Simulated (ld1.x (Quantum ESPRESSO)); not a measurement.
## PW91 ultrasoft dataset for Er, scalar-relativistic all-electron reference.

* Element: erbium (Er)
* Generator: ld1.x (Quantum ESPRESSO) 7.5
* Type: ultrasoft
* Functional: PW91
* Relativity: scalar-relativistic
* Frozen core: [Kr] 4d10
* Valence charge: 22
* Reference configuration: 4f12 5s2 5p6 5d0 6s2 6p0
* Partial waves: 5s (bound): rcut 1.60, rcutus 1.90 bohr; 6s (bound): rcut 1.60, rcutus 1.90 bohr; 5p (bound): rcut 2.00, rcutus 2.55 bohr; 6p (bound, empty): rcut 2.00, rcutus 2.55 bohr; 5d (bound, empty): rcut 3.05, rcutus 3.75 bohr; 5d channel at 2.85 Ry: rcut 3.05, rcutus 3.75 bohr; 4f (bound): rcut 1.05, rcutus 1.15 bohr; 4f channel at 0.6 Ry: rcut 1.05, rcutus 1.15 bohr
* Local potential: all-electron potential smoothed inside 3.25 bohr (lloc = -1)
* Core correction: none
* Augmentation charge: PSQ, inside the norm-conserving radii

Results:

```
Cutoffs needed                            : 160 Ry and 260 Ry (the cutoffs (Ry, on a coarse ladder) from which the occupation-weighted sum of valence levels, in a spherical-Bessel basis at the reference potential, stays within 10 and 1 mRy of its value at 400 Ry)
Ghost test                                : no extra level below or beside the all-electron valence levels (s, p, d, f tested) (spherical-Bessel basis up to 400 Ry, 20 bohr box)
Configuration tests                       : test run stopped at test 3 of 7 (negative rho)
Lowest eigenvalue of the overlap operator : 0.09 (p channel)
Density cutoff estimated by the generator : 568 Ry
```

Generation and tests took about 3 s on one core of a shared server CPU.
